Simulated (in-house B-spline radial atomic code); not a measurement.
Orbital energies and mean radii along the 84-electron series, configuration [Xe] 4f14 5d10 6s2 6p4. The effective charge is n√(-2ε), a non-relativistic measure. Computed with a radial B-spline atomic code at the basis-set limit: Dirac-Hartree-Fock, average of the configuration, finite nuclei.

| ion | Z | energy of 6s1/2 (Eh) | mean radius of 6s1/2 (bohr) | energy of 6p3/2 (Eh) | mean radius of 6p3/2 (bohr) | energy of 5d3/2 (Eh) | mean radius of 5d3/2 (bohr) | energy of 6p1/2 (Eh) | mean radius of 6p1/2 (bohr) | effective charge of 6s1/2 |
| --- | --- | --- | --- | --- | --- | --- | --- | --- | --- | --- |
| Po | 84 | -0.80983 | 2.1192 | -0.30193 | 2.9395 | -1.6479 | 1.1468 | -0.40335 | 2.5606 | 7.6359 |
| At+ | 85 | -1.2351 | 1.9686 | -0.63816 | 2.5678 | -2.2456 | 1.0964 | -0.77337 | 2.289 | 9.43 |
| Rn2+ | 86 | -1.7191 | 1.844 | -1.0295 | 2.3239 | -2.9202 | 1.051 | -1.2022 | 2.0937 | 11.126 |
| Fr3+ | 87 | -2.2541 | 1.7388 | -1.4684 | 2.1428 | -3.6606 | 1.01 | -1.6823 | 1.9423 | 12.739 |
| Ra4+ | 88 | -2.8357 | 1.6484 | -1.9507 | 1.9994 | -4.461 | 0.9726 | -2.2095 | 1.819 | 14.289 |
| Ac5+ | 89 | -3.4617 | 1.5694 | -2.4737 | 1.8811 | -5.3177 | 0.9384 | -2.7812 | 1.7154 | 15.787 |
| Th6+ | 90 | -4.1302 | 1.4994 | -3.0354 | 1.7808 | -6.2283 | 0.90693 | -3.3958 | 1.6263 | 17.245 |
| Pa7+ | 91 | -4.8405 | 1.4366 | -3.6345 | 1.694 | -7.1909 | 0.87785 | -4.0521 | 1.5483 | 18.668 |
| U8+ | 92 | -5.5913 | 1.3799 | -4.2699 | 1.6176 | -8.204 | 0.85086 | -4.7492 | 1.4791 | 20.064 |

How does the screening of 6s1/2 change?

Z less the effective charge goes from 76.36 at Z = 84 to 71.94 at Z = 92; as the effective charge is taken from the energy by the non-relativistic formula, relativistic binding enters this too.

Run times: 9 timed runs behind this took 1.4 to 1.8 s of wall time each (median 1.7 s), on one thread (processor not recorded).
